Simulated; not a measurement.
Reaction (isomerisation): `[SiH3][SiH]1CBC1` → `CBC1[SiH2][SiH2]1`

Gas-phase electronic energies from the program, PBE0-D4/def2-TZVP geometries. CCSD(T)/CBS adds triple-zeta CCSD(T) − MP2 to the extrapolated MP2 energy (def2 sets, frozen cores). Functionals use def2-TZVPP. B3LYP here is the variant with VWN-RPA as its local correlation; programs differ in this. Each species was taken in one conformer, which may not be the lowest.

Problem. Is it downhill or uphill in electronic energy at CCSD(T)/CBS, and by how much? (Best estimate.)

Solution. The program gave: Uphill: ΔE = +35.8 kJ/mol.

Problem. What do these levels give: r2SCAN-D4, ωB97X-V, ωB97M-V, B2PLYP, r2SCAN, B3LYP, HF/def2-TZVPP, MP2/def2-TZVPP, SCS-MP2/def2-TZVPP, CCSD(T)/def2-TZVPP, HF/CBS(def2), MP2/CBS(def2)? (An estimate is asked.)

Solution. The program gave: r2SCAN-D4 34.6, ωB97X-V 37.4, ωB97M-V 35.0, B2PLYP 33.6, r2SCAN 34.4, B3LYP 32.6, HF/def2-TZVPP 33.1, MP2/def2-TZVPP 35.7, SCS-MP2/def2-TZVPP 35.5, CCSD(T)/def2-TZVPP 35.6, HF/CBS(def2) 33.5, MP2/CBS(def2) 35.8 kJ/mol.

Largest T1 diagnostic among the species: 0.013.

Wall-clock times of runs on species here (14 atoms): PBE0-D4/def2-TZVPP single point (2 runs), 3.9 to 4.8 s each; CCSD(T)/def2-TZVPP single point (2 runs), 12 to 17 min each. They ran on 4 threads of Arm Neoverse V1 or Arm Neoverse V2. The hosts were shared with other jobs. The program was a development build.
